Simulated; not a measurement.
Program: an electronic-structure code. Geometries: PBE0-D4/def2-TZVP. ΔE: electronic, gas phase. CCSD(T)/CBS is the MP2 limit (def2-TZVPP, def2-QZVPP) plus CCSD(T) − MP2 in def2-TZVPP, frozen cores. This one scheme is used for every species. Functionals use def2-TZVPP. HSE06 is defined as in plane-wave codes. def2 core potentials past Kr. For I outer-core shells are correlated without core-valence functions, which leaves a few kJ/mol of doubt a bond. One conformer a species, not always the lowest.

`CS[SiH2]I` + HCl → `Cl[SiH2]I` + CH₃SH  (ligand exchange at the Si–S bond)

(1) Is it downhill or uphill in electronic energy at CCSD(T)/CBS, and by how much? (Estimate.)

(2) What do these levels give: r2SCANh-D4, r2SCAN0-D4, BHLYP-D4, BLYP, r2SCAN, HSE06, HF/def2-SVP, CCSD(T)/def2-SVP, HF/def2-TZVPP, MP2/def2-TZVPP, CCSD/def2-TZVPP, HF/CBS(def2)? (Estimate.)

(3) What do rigid-rotor, harmonic-oscillator terms from PBE0-D4/def2-TZVP frequencies (298.15 K, 1 bar) make of the CCSD(T)/CBS value? (Best estimate.)

Largest T1 diagnostic among the species: 0.009.

## Answers

(1) Computed: Downhill: ΔE = -26.3 kJ/mol.

(2) The calculation gave: r2SCANh-D4 -27.4, r2SCAN0-D4 -28.1, BHLYP-D4 -30.6, BLYP -35.6, r2SCAN -28.6, HSE06 -29.0, HF/def2-SVP -42.0, CCSD(T)/def2-SVP -26.8, HF/def2-TZVPP -44.7, MP2/def2-TZVPP -25.3, CCSD/def2-TZVPP -29.8, HF/CBS(def2) -45.5 kJ/mol.

(3) The calculation gave: ΔZPE = +4.0 kJ/mol, ΔH = -25.2 kJ/mol, ΔS = 17 J/(mol·K), ΔG = -30.4 kJ/mol.

Leaving LDA and LC-ωPBE aside and taking each functional with its dispersion term where it has one, the values, not all of them listed here, spread over 12.4 kJ/mol, from B2PLYP to revPBE-D4. LDA lies +6.3 kJ/mol from PBE without D4. In def2-TZVPP, CCSD(T) changes the Hartree–Fock value by +18.1 kJ/mol (the triples alone add +3.3 kJ/mol) and MP2 changes it by +19.4 kJ/mol.

Wall times of runs on species here (2 to 9 atoms): CCSD(T)/def2-SVP single point (4 runs), 0.1 to 4 s each; BHLYP-D4/def2-TZVPP single point (4 runs), 0.25 to 2.7 s each; CCSD(T)/def2-TZVPP single point (4 runs), 0.25 to 93 s each; PBE0-D4/def2-TZVP vibrational analysis (4 runs), 1.5 s to 2.2 min each. They ran on 2 to 4 threads of Intel Xeon 6975P-C (where recorded). Some hosts were shared, so the times are rough. The program was a development build.
